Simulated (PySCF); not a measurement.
A species of formula C5H7ClO3Si has this rotational fingerprint, computed with PBE0/pcSseg-1 in PySCF (dipole) on a GFN2-xTB geometry, gas phase:

* Rotational constants: A = 1336, B = 815.2, C = 598.2 MHz
* Dipole components: |μa| = 1.60 D, |μb| = 0.35 D, |μc| = 0.18 D
* Inertial defect: -153.45 u·Å²
* κ: -0.41

Problem. Which candidate fits, each taken in the one conformer that was computed?
A. `[CH2:1]=[C:2]([CH:3]=[O:4])[Si@H:5]([Cl:6])[O:7][C:8]([CH3:9])=[O:10]` with C1–C2–C3–O4 171°, C1–C2–Si5–Cl6 -95°, C2–Si5–O7–C8 -41°, Si5–O7–C8–C9 164°
B. `[CH3:1][Si:2]([OH:3])([OH:4])[c:5]1[o:6][cH:7][cH:8][c:9]1[Cl:10]` with C1–Si2–O3–H 67°, C1–Si2–O4–H 165°, C1–Si2–C5–O6 96°
C. `[CH2:1]=[C:2]([CH3:3])[C@@H:4]1[O:5][Si@H:6]([Cl:7])[O:8][C:9]1=[O:10]` with C1–C2–C4–O5 19°

Solution. B. It is C[Si](O)(O)c1occc1Cl, an asymmetric top, point group C1. The candidates at the same level (rigid rotor, commonest isotopes):

```csv
SMILES,A (MHz),B (MHz),C (MHz),μa (D),μb (D),μc (D),Δ (u·Å²),point group,rotor
C=C(C)[C@@H]1O[Si@H](Cl)OC1=O,1722,751.6,616.6,0.85,1.35,1.78,-146.28,C1,asymmetric top
C[Si](O)(O)c1occc1Cl,1336,815.2,598.2,1.60,0.35,0.18,-153.45,C1,asymmetric top
C=C(C=O)[Si@H](Cl)OC(C)=O,1204,872.9,659.2,1.09,1.32,1.06,-231.93,C1,asymmetric top
```

`C=C(C=O)[Si@H](Cl)OC(C)=O` has C 10 % too high; `C=C(C)[C@@H]1O[Si@H](Cl)OC1=O` has A 29 % too high. No structure here is proved a minimum.

Time and hardware: 3 timed runs behind this (PBE0/pcSseg-1 NMR shielding; inputs of 17 atoms) took 60 to 84 s of wall time each, on one thread of Arm Neoverse N1 or Arm Neoverse V1. The hosts were shared with other jobs.
